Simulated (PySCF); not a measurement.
# Excitation energy of Rn⁺ by level of theory

Rn⁺ [Xe] 4f14 5d10 6s2 6p5 (2P) → Rn⁺ [Xe] 4f14 5d10 6s1 6p5 6d1 (high-spin determinant), as a difference of total energies. Computed with PySCF 2.14 in aug-cc-pwCVTZ-PP with ECP60MDF (8s7p6d4f1g, 96 functions), with a scalar-relativistic core potential. Correlated levels: valence: 5s2 5p6 5d10 frozen; valence and next inner shell: nothing frozen outside the core potential. The calculations carry no spin-orbit coupling.

```
                                method  excitation energy (eV)
                                   UHF                  27.414
                                   LDA                  26.909
                                   PBE                  26.485
                                  PBE0                  26.927
                                r2SCAN                  26.904
                                 TPSSh                  26.780
                                  BLYP                  26.527
                                 B97-3                  27.068
                             BHandHLYP                  27.383
                         MP2 (valence)                  26.830
                     SCS-MP2 (valence)                  26.786
    MP2 (valence and next inner shell)                  26.924
SCS-MP2 (valence and next inner shell)                  26.801
```

How much does correlation contribute at MP2 (valence and next inner shell)?

26.924 − (27.414) = -0.490 eV, measured against UHF.

The upper state lies above the first ionisation limit, where it may autoionise and the basis confines it.

The promoted electron is Rydberg-like, and one or two diffuse shells describe it only roughly, which tends to raise the upper state.

One determinant can mix LS terms or lose the atom's symmetry, so its energy needn't be that of a pure term.
